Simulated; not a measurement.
Species: Bk+. Configuration: [Rn] 5f9 7s1.

Method: non-relativistic Kohn-Sham, HCTH/407, spin-polarised, spherical densities, point nucleus; open shells are filled with parallel spins first (spin-orbit coupling, left out, can overturn this in heavy ions); relativity is left out, which matters for an element this heavy; computed with a radial shooting solver on a logarithmic mesh with Libxc functionals.

Energy parts (eV):
| part | energy |
|---|---|
| total | -792463.99 |
| kinetic | 792315.67 |
| electron-nucleus | -1879686.75 |
| Hartree | 308338.71 |
| exchange-correlation | -13431.62 |

Orbitals (lengths in bohr, moments of r in powers of bohr; r(90%) holds 90 % of the orbital's charge):
orbital  occ.  eigenvalue (eV)       <r^4>      <r>      <r^2>  r(90%)
1s up       1        -112123.0   2.650e-07  0.01559  0.0003245  0.0277
1s down     1        -112123.0   2.650e-07  0.01559  0.0003245  0.0277
2s up       1        -19673.14  0.00004106  0.06509   0.004961  0.0996
2s down     1        -19673.04  0.00004106  0.06509   0.004961  0.0996
2p up       3        -19073.73  0.00002535  0.05484   0.003636  0.0884
2p down     3        -19073.67  0.00002535  0.05484   0.003636  0.0884
3s up       1        -5048.773    0.001298   0.1614    0.02964   0.235
3s down     1        -5047.837    0.001298   0.1614    0.02964   0.235
3p up       3        -4751.138    0.001119   0.1528    0.02695   0.227
3p down     3        -4750.273    0.001119   0.1528    0.02695   0.227
3d up       5        -4194.246   0.0007050   0.1320    0.02027   0.203
3d down     5        -4193.589   0.0007048   0.1320    0.02027   0.203
4s up       1        -1310.396     0.02411   0.3410     0.1307   0.484
4s down     1        -1309.969     0.02408   0.3409     0.1306   0.484
4p up       3        -1170.212     0.02448   0.3394     0.1303   0.487
4p down     3        -1169.759     0.02445   0.3393     0.1303   0.487
4d up       5        -907.8392     0.02467   0.3334     0.1275   0.490
4d down     5        -907.3118     0.02462   0.3333     0.1274   0.490
4f up       7        -541.6384     0.02322   0.3161     0.1159   0.484
4f down     7        -540.8642     0.02315   0.3160     0.1158   0.484
5s up       1        -289.8838      0.4036   0.6942     0.5378   0.977
5s down     1        -286.6882      0.4004   0.6927     0.5356   0.974
5p up       3        -233.7179      0.4803   0.7202     0.5815    1.02
5p down     3        -230.3851      0.4764   0.7186     0.5789    1.02
5d up       5        -134.4359      0.7519   0.7905     0.7085    1.15
5d down     5        -130.8331      0.7485   0.7886     0.7057    1.14
6s up       1         -44.4062       10.85    1.565      2.737    2.23
6s down     1         -42.0630       11.83    1.594      2.842    2.27
6p up       3         -28.9074       18.58    1.764      3.503    2.55
6p down     3         -27.1603       21.40    1.815      3.725    2.64
5f up       7         -19.3073       4.300    1.098      1.455    1.73
5f down     2         -15.7755       5.376    1.129      1.564    1.81
7s up       1          -7.9332       593.5    4.242      20.08    6.07
7s down     0          -7.8270       223.9    3.560      13.58    4.61

The highest occupied level is 7s up at -7.933 eV. The density falls to 0.001 e/bohr^3 at r = 4.67 bohr. Summed over all electrons, <r^2> = 76.68 bohr^2, which gives a Langevin (diamagnetic) susceptibility term of -60.7 x 10^-6 cm^3/mol. Virial ratio -V/T = 2.00019. Spin moment in Bohr magnetons: 6. The spin density at the nucleus is 11.26 e/bohr^3 (1s 0.02, 2s -0.44, 3s -0.80, 4s -0.16, 5s -3.47, 6s 5.76, 7s 10.35).

Cost: the calculation behind this took 0.42 s of wall time on one thread (processor not recorded).
